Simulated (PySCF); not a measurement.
Magnetic shielding above rings: a mixed set.

NICS is the negative of the GIAO shielding at a point without a nucleus: at the ring centre (0) and 1 Å above and below it (1); zz is the component along the ring normal. Level: GIAO PBE0/pcSseg-1 (PySCF, non-relativistic, gas phase) on the GFN2-xTB geometries, one conformer each. Atom numbers follow the mapped SMILES.

Task: Order these rings by mean NICS(1)zz, lowest (most negative) first (ppm).
A. ring C2–C7–C8 in `[O-:1][C@@:2]1([C:3]([F:4])([F:5])[F:6])[CH2:7][C:8]1([F:9])[F:10]` (charge -1)
B. ring Si5–Si6–Si7–Si8 in `[CH3:1][C@@H:2]([Cl:3])[CH2:4][SiH:5]1[SiH2:6][SiH2:7][SiH2:8]1`
C. ring C2–P3–C4–P5–C6–C7 in `[CH3:1][c:2]1[p:3][cH:4][p:5][cH:6][c:7]1[C:8]#[N:9]`
D. ring C2–N3–C4–N5–C6 in `[CH3:1][c:2]1[n:3][cH:4][n-:5][c:6]1[SiH3:7]` (charge -1)

Result: D (-32.2), C (-24.2), A (-12.0), B (3.8).

| SMILES | ring | NICS(0) | NICS(1) | NICS(1)zz | HOMA | rms pucker (Å) | ring atoms with four or more neighbours |
| --- | --- | --- | --- | --- | --- | --- | --- |
| Cc1nc[n-]c1[SiH3] | 5-membered ring with 2 N; formal bonds all aromatic | -11.4 | -12.0 | -32.2 | 0.95 | 0.00 | 0 |
| Cc1pcpcc1C#N | 6-membered ring with 2 P; formal bonds all aromatic | -6.8 | -10.1 | -24.2 | 0.89 | 0.00 | 0 |
| [O-][C@@]1(C(F)(F)F)CC1(F)F | 3-membered carbocycle; formal bonds all single | -24.7 | -5.4 | -12.0 | – | 0.00 | 3 |
| C[C@@H](Cl)C[SiH]1[SiH2][SiH2][SiH2]1 | 4-membered ring with 4 Si; formal bonds all single | 2.5 | -0.6 | 3.8 | – | 0.03 | 4 |

NICS(0) gives another order. The isotropic NICS(1) gives the same order. HOMA uses Krygowski's 1993 parameters; it is left out where a ring has a four-coordinate atom, a triple bond, no multiple bond or a kind of bond without parameters. NICS(1) and NICS(1)zz are means over the two faces.

Time and hardware: 4 timed runs behind this (PBE0/pcSseg-1 NMR shielding; inputs of 12 to 21 atoms) took 41 s to 2.1 min of wall time each, on one thread of Arm Neoverse N1 or Intel Xeon at 2.5 GHz (where recorded). Some hosts were shared with other jobs, which can slow a run.
